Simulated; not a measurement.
Reactions of `F[SiH2]S[SiH](F)F`.

Computed with an electronic-structure code on PBE0-D4/def2-TZVP structures; ΔE is electronic, products minus reactants. CBS: MP2 limit from def2 TZ/QZ plus the TZ coupled-cluster correction, frozen cores. This one scheme is used for every species. For Ge outer-core shells are correlated without core-valence functions, which leaves a few kJ/mol of doubt a bond. Scalar relativity is left out up to krypton. Each species was taken in one conformer, which may not be the lowest.

Problem. Order these by ΔE at CCSD(T)/CBS, lowest first. (An estimate is asked.)
A. `F[SiH2]S[SiH](F)F` + `C1[SiH2][SiH2]1` → `F[SiH2][SiH]1C[SiH2]1` + `F[SiH](F)S`
B. `F[SiH2]S[SiH](F)F` + `F[SiH](F)[NH][GeH3]` → `F[SiH2]N[SiH](F)F` + `F[SiH](F)[S][GeH3]`
C. `F[SiH2]S[SiH](F)F` + `C=C[SiH](Cl)Cl` → `C=C[SiH2]S[SiH](F)F` + `F[SiH](Cl)Cl`
D. `F[SiH2]S[SiH](F)F` + `[SiH3]CN[SiH2]Cl` → `F[SiH2]NC[SiH3]` + `F[SiH](F)S[SiH2]Cl`
E. `F[SiH2]S[SiH](F)F` + `OCO` → `OCO[SiH2]F` + `F[SiH](F)S`
F. `F[SiH2]S[SiH](F)F` + `FCS` → `FC[SiH](F)F` + `F[SiH2]SS`

Solution. B (-50.7 kJ/mol), E (-36.6 kJ/mol), C (-5.9 kJ/mol), D (+2.3 kJ/mol), A (+62.3 kJ/mol), F (+86.7 kJ/mol).

Largest T1 diagnostic: 0.013, for `F[SiH2][SiH]1C[SiH2]1`.

Wall-clock times of runs on species here: PBE0-D4/def2-TZVP vibrational analysis (10 runs), 38 s to 2.8 min each. They ran on 2 to 4 threads of various AMD EPYC, Arm Neoverse and Intel Xeon processors (where recorded). Some shared hosts; development build.
